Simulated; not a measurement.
Pulling on the O5–H6 bond in AlFH4O (SMILES O.[F][AlH2]) (multiplicity 1 held, fragments rigid). Energies count from the point at 0.970 Å.
Geometry at that point (charge 0, multiplicity 1):
```xyz
7

Al     0.471    -0.550    -0.039
H      0.858    -1.329     1.275
H      1.498    -0.316    -1.225
F     -1.156    -0.634    -0.475
O      0.237     1.368     0.538
H     -0.706     1.562     0.425
H      0.735     2.006     0.010
```

R- and RO- levels are restricted; in cc, def2 and unpolarised 6-31G sets they are followed outwards from rest. Unrestricted levels (U-) break spin symmetry where that is lower. Curves can end on different states.

Correlated levels freeze the cores.

Run with an electronic-structure code.

### Question
One of these levels gives 533.2 kJ/mol for the energy at R = 3.103 Å. Name it.
A) R-CCSD/cc-pV(D+d)Z
B) R-CCSD(T)/cc-pV(D+d)Z
C) U-SCS-MP2/cc-pV(D+d)Z
D) R-HF/cc-pV(D+d)Z

### Answer
C, U-SCS-MP2/cc-pV(D+d)Z. The others give 901.0 (R-HF/cc-pV(D+d)Z), 585.3 (R-CCSD/cc-pV(D+d)Z), 329.6 (R-CCSD(T)/cc-pV(D+d)Z). With the bond stretched this far the closed-shell reference breaks down: R-HF and R-CCSD end too high and the (T) correction pulls R-CCSD(T) far too low, so these three values are failures of the methods, not the bond's true energy.

Doubts at one or more of the structures used: a restricted determinant that unrestricted orbitals would lower (R-HF/cc-pV(D+d)Z, R-CCSD/cc-pV(D+d)Z, R-CCSD(T)/cc-pV(D+d)Z); a spin-contaminated determinant (U-SCS-MP2/cc-pV(D+d)Z); other coupled-cluster roots lie near (R-CCSD/cc-pV(D+d)Z, R-CCSD(T)/cc-pV(D+d)Z); T1 above 0.05 (R-CCSD/cc-pV(D+d)Z, R-CCSD(T)/cc-pV(D+d)Z).
